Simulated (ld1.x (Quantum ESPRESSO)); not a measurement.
**Ra: PAW pseudisation with PBE, scalar-relativistic reference atom.**

The input file (ld1.x (Quantum ESPRESSO) 7.5):

```
&input
   title='Ra', zed=88., rel=1, dft='PBE', iswitch=3,
   config='[Rn] 6d0.5 7s1.5 7p0',
   nld=3, rlderiv=5.15, eminld=-5.0, emaxld=5.0, deld=0.02
 /
 &inputp
   pseudotype=3, lpaw=.true., tm=.true., lloc=-2, rcloc=4.40,
   nlcc=.true., new_core_ps=.true.,
   which_augfun='PSQ', rmatch_augfun_nc=.true.,
   file_pseudopw='Ra.UPF', file_wfcaegen='ae.wfc', file_wfcncgen='nc.wfc', file_beta='beta', file_chi='chi', file_wfcusgen='us.wfc'
 /
6
6S  1  0   2.00   0.00  2.15  2.35  0.0
7S  2  0   1.50   0.00  2.15  2.35  0.0
6P  2  1   6.00   0.00  3.15  3.75  0.0
7P  3  1   0.00   0.00  3.15  3.75  0.0
6D  3  2   0.50   0.00  4.45  4.75  0.0
6D  3  2   0.00   0.70  4.45  4.75  0.0
 &test
   configts(1)='6s2 6p6 6d0.5 7s1.5 7p0'
 /
```

Command:

```bash
ld1.x < Ra.in > Ra.out
```

Resulting log (shortened: banner, matrices, multipoles, cross overlaps and the repeated all-electron block are left out):

```
Program LD1 v.7.5
     --------------------------- All-electron run ----------------------------

     Ra
     scalar relativistic calculation

     atomic number is 88.00
     dft =PBE   lsd =0 sic =0 latt =0  beta=0.20 tr2=1.0E-14
     Exchange-correlation= PBE
                           (   1   4   3   4   0   0   0)
     mesh =1287 r(mesh) =  99.25211 a.u. xmin = -7.00 dx = 0.01250
     1 Ry =  13.60569312 eV, c = 137.03599908

     n l     nl                  e(Ry)          e(Ha)          e(eV)
     1 0     1S 1( 2.00)     -7661.7829     -3830.8915   -104243.8671
     2 0     2S 1( 2.00)     -1408.0264      -704.0132    -19157.1755
     2 1     2P 1( 6.00)     -1185.7529      -592.8764    -16132.9900
     3 0     3S 1( 2.00)      -349.2525      -174.6262     -4751.8217
     3 1     3P 1( 6.00)      -286.8412      -143.4206     -3902.6734
     4 0     4S 1( 2.00)       -85.6739       -42.8370     -1165.6528
     4 1     4P 1( 6.00)       -65.2637       -32.6319      -887.9579
     3 2     3D 1(10.00)      -229.1299      -114.5650     -3117.4717
     5 0     5S 1( 2.00)       -17.8016        -8.9008      -242.2030
     5 1     5P 1( 6.00)       -11.7134        -5.8567      -159.3686
     4 2     4D 1(10.00)       -43.5155       -21.7577      -592.0580
     6 0     6S 1( 2.00)        -2.5507        -1.2753       -34.7038
     5 2     5D 1(10.00)        -5.0674        -2.5337       -68.9459
     4 3     4F 1(14.00)       -20.0103       -10.0052      -272.2541
     6 1     6P 1( 6.00)        -1.2019        -0.6010       -16.3527
     6 2     6D 1( 0.50)        -0.0885        -0.0442        -1.2036
     7 0     7S 1( 1.50)        -0.2343        -0.1172        -3.1881
     7 1     7P 1( 0.00)        -0.0723        -0.0362        -0.9839

     final scf error:  6.2E-15 reached in  33 iterations

     Etot =  -49948.557130 Ry,  -24974.278565 Ha, -679584.740251 eV

     Ekin =   57794.553265 Ry,   28897.276633 Ha,  786334.955906 eV
     Encl = -125676.384132 Ry,  -62838.192066 Ha,-1709914.315314 eV
     Eh   =   18805.836376 Ry,    9402.918188 Ha,  255866.438658 eV
     Exc  =    -872.562639 Ry,    -436.281320 Ha,  -11871.819501 eV

     normalization and overlap integrals

     s(1S/1S) =  1.000000  <r> =   0.0145  <r2> =    0.0003  r(max) =   0.0087
     s(2S/2S) =  1.000000  <r> =   0.0612  <r2> =    0.0044  r(max) =   0.0516
     s(2P/2P) =  1.000000  <r> =   0.0564  <r2> =    0.0039  r(max) =   0.0438
     s(3S/3S) =  1.000000  <r> =   0.1578  <r2> =    0.0285  r(max) =   0.1455
     s(3P/3P) =  1.000000  <r> =   0.1611  <r2> =    0.0301  r(max) =   0.1474
     s(4S/4S) =  1.000000  <r> =   0.3438  <r2> =    0.1333  r(max) =   0.3239
     s(4P/4P) =  1.000000  <r> =   0.3687  <r2> =    0.1543  r(max) =   0.3448
     s(3D/3D) =  1.000000  <r> =   0.1463  <r2> =    0.0250  r(max) =   0.1207
     s(5S/5S) =  1.000000  <r> =   0.7314  <r2> =    0.5980  r(max) =   0.6857
     s(5P/5P) =  1.000000  <r> =   0.8256  <r2> =    0.7652  r(max) =   0.7673
     s(4D/4D) =  1.000000  <r> =   0.3842  <r2> =    0.1700  r(max) =   0.3491
     s(6S/6S) =  1.000000  <r> =   1.6750  <r2> =    3.1390  r(max) =   1.5260
     s(5D/5D) =  1.000000  <r> =   0.9957  <r2> =    1.1294  r(max) =   0.8804
     s(4F/4F) =  1.000000  <r> =   0.3877  <r2> =    0.1772  r(max) =   0.3081
     s(6P/6P) =  1.000000  <r> =   2.0995  <r2> =    4.9807  r(max) =   1.8407
     s(6D/6D) =  1.000000  <r> =   4.4159  <r2> =   23.9358  r(max) =   3.0730
     s(7S/7S) =  1.000000  <r> =   4.7850  <r2> =   25.9234  r(max) =   4.0966
     s(7P/7P) =  1.000000  <r> =   7.0965  <r2> =   57.6359  r(max) =   5.8865

     ------------------------ End of All-electron run ------------------------

     --------------------- Generating PAW atomic setup --------------------

      Generating local potential from pseudized AE potential:
      Matching radius rcloc =   4.4000
      Enforcing V''(0)=0 (lloc=-2)

      Local pseudo, rcloc= 4.361 Estimated cut-off energy=     1.67 Ry

      Computing core charge for nlcc:

       r > 1.35 : true rho core
      Core charge pseudized with two Bessel functions
      Integrated core pseudo-charge :  23.51
      Wfc-us  6S rcutus= 2.334  Estimated cut-off energy=     9.80 Ry
      Wfc-us  7S rcutus= 2.334  Estimated cut-off energy=    18.58 Ry
      Wfc-us  6P rcutus= 3.753  Estimated cut-off energy=     6.22 Ry
      Wfc-us  7P rcutus= 3.753  Estimated cut-off energy=    11.63 Ry
      Wfc-us  6D rcutus= 4.700  Estimated cut-off energy=     5.18 Ry
      Wfc-us  6D rcutus= 4.700  Estimated cut-off energy=     9.90 Ry

     Required augmentation: PSQ   radius:    4.750000

     Q pseudized with Bessel functions
     Expected ecutrho=      74.0239 due to l1=  0   l2=  2

     Estimated PAW energy = -910.726884 Ryd

     ------------------- End of pseudopotential generation -------------------

     Computing logarithmic derivative in   5.16256
     Computing logarithmic derivative in   5.16256
     Computing the partial wave expansion
     R is outside the sphere for l=    0 j= 0.00
     R is outside the sphere for l=    0 j= 0.00
     R is outside the sphere for l=    1 j= 0.00
     R is outside the sphere for l=    1 j= 0.00
     R is outside the sphere for l=    2 j= 0.00
     R is outside the sphere for l=    2 j= 0.00

     ---------------------- Testing the pseudopotential ----------------------

     Ra
     scalar relativistic calculation

     atomic number is 88.00   valence charge is 10.00
     dft = SLA  PW   PBX  PBC   lsd =0 sic =0 latt =0  beta=0.20 tr2=1.0E-14
     mesh =1287 r(mesh) =  99.25211 xmin = -7.00 dx = 0.01250

     n l     nl             e AE (Ry)        e PS (Ry)    De AE-PS (Ry)
     1 0     6S   1( 2.00)       -2.55068       -2.55067       -0.00001
     2 1     6P   1( 6.00)       -1.20190       -1.20189       -0.00001
     3 2     6D   1( 0.50)       -0.08846       -0.08846       -0.00000
     2 0     7S   1( 1.50)       -0.23432       -0.23432       -0.00000
     3 1     7P   1( 0.00)       -0.07231       -0.07231       -0.00000

     eps = 2.2E-15  iter =  4

     Etot =  -49948.557130 Ry,  -24974.278565 Ha, -679584.740251 eV
     Etotps =  -910.726884 Ry,    -455.363442 Ha,  -12391.070508 eV

     Ekin =     102.935255 Ry,      51.467628 Ha,    1400.505493 eV
     Encl =    -178.576796 Ry,     -89.288398 Ha,   -2429.661079 eV
     Ehrt =      37.477343 Ry,      18.738672 Ha,     509.905233 eV
     Ecxc =    -872.562687 Ry,    -436.281344 Ha,  -11871.820155 eV
     (Ecc =     -55.394542 Ry,     -27.697271 Ha,    -753.681144 eV)

     ---------------------- End of pseudopotential test ----------------------
```

Generation and configuration tests took about 1.5 s on one core of a shared server CPU.

Transferability test of the new file with ld1.x, input:

```
&input
   title='Ra', zed=88., rel=1, dft='PBE', iswitch=2,
   config='[Rn] 6d0.5 7s1.5 7p0'
 /
 &test
   file_pseudo='Ra.UPF', nconf=8,
   configts(1)='6s2 6p6 6d0.5 7s1.5 7p0',
   configts(2)='6s2 6p6 6d0 7s2 7p0',
   configts(3)='6s2 6p6 6d0 7s1 7p0',
   configts(4)='6s2 6p6 6d0 7s0 7p0',
   configts(5)='6s2 6p6 6d0 7s1.5 7p0',
   configts(6)='6s2 6p6 6d0 7s1 7p1',
   configts(7)='6s2 6p6 6d0 7s0 7p1',
   configts(8)='6s2 6p6 6d1 7s1 7p0'
 /
```

```bash
ld1.x < Ra.test.in > Ra.test.out
```

Pseudopotential blocks of its output, shortened (energy terms left out; the distinct warnings before each block abridged to one line each):

```
     ---------------------- Testing the pseudopotential ----------------------

     n l     nl             e AE (Ry)        e PS (Ry)    De AE-PS (Ry)
     1 0     6S   1( 2.00)       -2.55068       -2.55067       -0.00001
     2 1     6P   1( 6.00)       -1.20190       -1.20189       -0.00001
     3 2     6D   1( 0.50)       -0.08846       -0.08846       -0.00000
     2 0     7S   1( 1.50)       -0.23432       -0.23432       -0.00000
     3 1     7P   1( 0.00)       -0.07231       -0.07231       -0.00000

     eps = 2.2E-15  iter =  4

     Etot =  -49948.557130 Ry,  -24974.278565 Ha, -679584.740251 eV
     Etotps =  -910.726884 Ry,    -455.363442 Ha,  -12391.070508 eV

     ---------------------- End of pseudopotential test ----------------------

          Warning: n=1, l=0 expected 0 nodes, found 1
     ---------------------- Testing the pseudopotential ----------------------

     n l     nl             e AE (Ry)        e PS (Ry)    De AE-PS (Ry)
     1 0     6S   1( 2.00)       -2.56992       -2.56975       -0.00017
     2 1     6P   1( 6.00)       -1.21853       -1.21845       -0.00009
     3 2     6D   1( 0.00)       -0.09640       -0.09638       -0.00002
     2 0     7S   1( 2.00)       -0.24118       -0.24115       -0.00002
     3 1     7P   1( 0.00)       -0.07414       -0.07415        0.00001

     eps = 2.5E-16  iter = 12

     Etot =  -49948.629694 Ry,  -24974.314847 Ha, -679585.727526 eV
     Etotps =  -910.799561 Ry,    -455.399781 Ha,  -12392.059325 eV
     dEtot_ae =      -0.072563 Ry
     dEtot_ps =      -0.072677 Ry,   Delta E=       0.000113 Ry

     ---------------------- End of pseudopotential test ----------------------

          ---------------------- Testing the pseudopotential ----------------------

     n l     nl             e AE (Ry)        e PS (Ry)    De AE-PS (Ry)
     1 0     6S   1( 2.00)       -2.98740       -2.98739       -0.00001
     2 1     6P   1( 6.00)       -1.63136       -1.63132       -0.00005
     3 2     6D   1( 0.00)       -0.44988       -0.44990        0.00002
     2 0     7S   1( 1.00)       -0.56642       -0.56643        0.00001
     3 1     7P   1( 0.00)       -0.34223       -0.34253        0.00030

     eps = 9.7E-16  iter =  9

     Etot =  -49948.229465 Ry,  -24974.114732 Ha, -679580.282135 eV
     Etotps =  -910.399265 Ry,    -455.199633 Ha,  -12386.613021 eV
     dEtot_ae =       0.327665 Ry
     dEtot_ps =       0.327619 Ry,   Delta E=       0.000046 Ry

     ---------------------- End of pseudopotential test ----------------------
```

The test run then stopped with an error in new_paw_hamiltonian: “negative rho”.
